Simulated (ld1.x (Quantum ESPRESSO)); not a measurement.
# Li: ultrasoft pseudisation with PBE, scalar-relativistic reference atom.

```
Element                 : lithium (Li)
Generator               : ld1.x (Quantum ESPRESSO) 7.5
Type                    : ultrasoft
Functional              : PBE
Relativity              : scalar-relativistic
Frozen core             : none
Valence charge          : 3
Reference configuration : 1s2 2s0.75 2p0 (charge +0.25)
Partial waves           : 1s (bound): rcut 0.90, rcutus 1.05 bohr; 2s (bound): rcut 0.90, rcutus 1.05 bohr; 2p (bound, empty): rcut 4.15, rcutus 4.65 bohr; 2p channel at 0.5 Ry: rcut 4.15, rcutus 4.65 bohr; 3d channel at 0.5 Ry: rcut 2.90, rcutus 3.95 bohr
Local potential         : all-electron potential smoothed inside 2.55 bohr (lloc = -2)
Core correction         : none
Augmentation charge     : built from norm-conserving waves at rcut, not smoothed further
```

What the tests gave:

```
Largest excitation error                  : +1087 meV (all-electron minus pseudo) for 1s1 2s1 2p0, out of 5 test configurations
Lowest eigenvalue of the overlap operator : 0.24 (p channel)
```

A Bessel basis up to 400 Ry misses an occupied level by 0.50 Ry, so cutoffs and ghosts were not judged. The potential misses its own reference levels by up to 1.3 eV, so it is not fit for use.

Generation and tests took about 3.7 s on one core of a shared server CPU.
